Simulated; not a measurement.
Compare A (`OC[CH2][InH2]`) with its isomer B (`CC[O][InH2]`).

Gas-phase electronic energies from the program, PBE0-D4/def2-TZVP geometries. CCSD(T)/CBS adds triple-zeta CCSD(T) − MP2 to the extrapolated MP2 energy (def2 sets, frozen cores). DFT in def2-TZVPP. def2 core potentials past Kr. For In outer-core shells are correlated without core-valence functions, which leaves a few kJ/mol of doubt a bond. Each species was taken in one conformer, which may not be the lowest. Close contacts that the SMILES don't draw, and that count in the energies: In···O 2.48 Å in `OC[CH2][InH2]`.

**Question.** Which isomer does CCSD(T)/CBS put lower? Give the gap. (Best estimate.)

**Answer.** Computed: B, by 35.8 kJ/mol.

**Question.** Give E(B) − E(A) in kJ/mol with LDA (SPW92), B2PLYP, HF/def2-TZVPP, CCSD(T)/def2-SVP, r2SCAN-D4, CCSD(T)/def2-TZVPP, PBE-D4. (Best estimate.)

**Answer.** Computed: LDA (SPW92) -32.6, B2PLYP -43.9, HF/def2-TZVPP -48.1, CCSD(T)/def2-SVP -38.5, r2SCAN-D4 -41.6, CCSD(T)/def2-TZVPP -34.0, PBE-D4 -41.0. None reverses the order clearly.

**Question.** Does the order hold for the free energy at 298.15 K (harmonic terms from PBE0-D4)? (Best estimate.)

**Answer.** The calculation gave: Yes: G(B) − G(A) = -39.6 kJ/mol, for one conformer each. Modes under 60 cm⁻¹, often nearly free rotors, make the harmonic entropy too high.

Largest T1 diagnostic: 0.016.

In def2-TZVPP, CCSD(T) changes the Hartree–Fock value by +14.1 kJ/mol (the triples alone add +0.6 kJ/mol) and MP2 changes it by +16.2 kJ/mol. From r2SCAN to r2SCAN0 (25 % exact exchange), in def2-TZVPP and without D4, E(B) − E(A) moves by +4.9 kJ/mol.

Wall times of runs on species here (11 atoms): PBE-D4/def2-TZVPP single point (2 runs), 2.4 to 3.6 s each; r2SCAN-D4/def2-TZVPP single point (2 runs), 4.6 to 6.5 s each; PBE0-D4/def2-TZVP relaxation (2 runs), 29 to 39 s each; PBE0-D4/def2-TZVP vibrational analysis (2 runs), 2.3 to 5.3 min each. They ran on 2 to 4 threads of Arm Neoverse V2 (where recorded). Some hosts were shared, so the times are rough. The program was a development build.
